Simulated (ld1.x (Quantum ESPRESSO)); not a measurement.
technetium PAW: all-electron and pseudo phase curves

| Item | Value |
| --- | --- |
| Element | technetium |
| Generator | ld1.x (Quantum ESPRESSO) 7.5 |
| Type | PAW |
| Functional | LDA (PZ) |
| Relativity | fully relativistic |
| Frozen core | [Ar] 3d10 |
| Valence charge | 15 |
| Reference configuration | 4s2 4p6 4d5 5s1.5 5p0 (charge +0.5) |
| Partial waves | 4s (bound): rcut 1.35, rcutus 1.65 bohr; 5s (bound): rcut 1.35, rcutus 1.65 bohr; 4p (bound): rcut 1.55, rcutus 1.70 bohr; 5p (bound, empty): rcut 1.55, rcutus 1.70 bohr; 4d (bound): rcut 1.50, rcutus 1.65 bohr; 4d channel at 2.75 Ry: rcut 1.50, rcutus 1.65 bohr |
| Local potential | all-electron potential smoothed inside 1.65 bohr (lloc = -2) |
| Core correction | a·sin(br)/r model core inside 1.70 bohr |
| Augmentation charge | BESSEL, radius 1.10 bohr |

Open shells are filled in proportion to 2j + 1 (rel_dist='average').

The phase is arctan(r·u′/u) with u = r·R(r), unwrapped; energies in Ry, scanned from -8 to 5 Ry. A pole is an energy at which the radial function vanishes at the test radius. The pseudo phase is shifted by a multiple of π to meet the all-electron one at the reference energy, and phase errors are pseudo minus all-electron; the curves can meet again beyond the range given. Levels narrower than the energy grid can be missing from the lists of poles.

| channel | radius (bohr) | reference energy (Ry) | poles, all-electron | poles, pseudo | unbroken range about the reference energy with phases within 0.05 rad | phase error 1 Ry above the reference energy (rad) |
| --- | --- | --- | --- | --- | --- | --- |
| s | 1.86 | -0.62 | -5.15 | -5.15 | below 1.8 | -0.002 |
| p1/2 | 1.86 | -0.32 | -2.98 | -2.98 | below 3.1 | -0.000 |
| p3/2 | 1.86 | -0.30 | -2.67 | -2.67 | below 3.2 | -0.000 |
| d3/2 | 1.86 | -0.78 | 1.05 | 1.05 | the whole range | +0.000 |
| d5/2 | 1.86 | -0.76 | 1.11 | 1.11 | the whole range | +0.000 |

The ghost test of this file was not conclusive.

Phases in the d3/2 channel:

```tsv
E (Ry)	all-electron	pseudo
-8.00	1.366	1.366
-7.76	1.362	1.362
-7.52	1.358	1.358
-7.28	1.353	1.353
-7.04	1.349	1.349
-6.80	1.344	1.344
-6.56	1.339	1.339
-6.32	1.333	1.333
-6.08	1.327	1.327
-5.84	1.320	1.320
-5.60	1.313	1.313
-5.36	1.305	1.305
-5.12	1.296	1.296
-4.88	1.286	1.286
-4.64	1.276	1.276
-4.40	1.264	1.264
-4.16	1.250	1.250
-3.92	1.234	1.234
-3.68	1.215	1.215
-3.44	1.194	1.194
-3.20	1.167	1.167
-2.96	1.135	1.135
-2.72	1.095	1.095
-2.48	1.043	1.042
-2.24	0.972	0.972
-2.00	0.872	0.872
-1.76	0.723	0.723
-1.52	0.489	0.489
-1.28	0.127	0.127
-1.04	-0.336	-0.336
-0.80	-0.748	-0.748
-0.56	-1.026	-1.026
-0.32	-1.203	-1.203
-0.08	-1.320	-1.320
0.16	-1.402	-1.402
0.40	-1.462	-1.462
0.64	-1.510	-1.510
0.88	-1.548	-1.548
1.12	-1.580	-1.580
1.36	-1.608	-1.608
1.60	-1.632	-1.632
1.84	-1.655	-1.655
2.08	-1.676	-1.676
2.32	-1.697	-1.697
2.56	-1.717	-1.717
2.80	-1.737	-1.737
3.04	-1.757	-1.757
3.28	-1.778	-1.778
3.52	-1.801	-1.801
3.76	-1.825	-1.825
4.00	-1.852	-1.852
4.24	-1.882	-1.882
4.48	-1.916	-1.917
4.72	-1.956	-1.957
4.96	-2.004	-2.004
```

Cost: the calculation behind this took 1.8 s of wall time on one thread (processor not recorded).
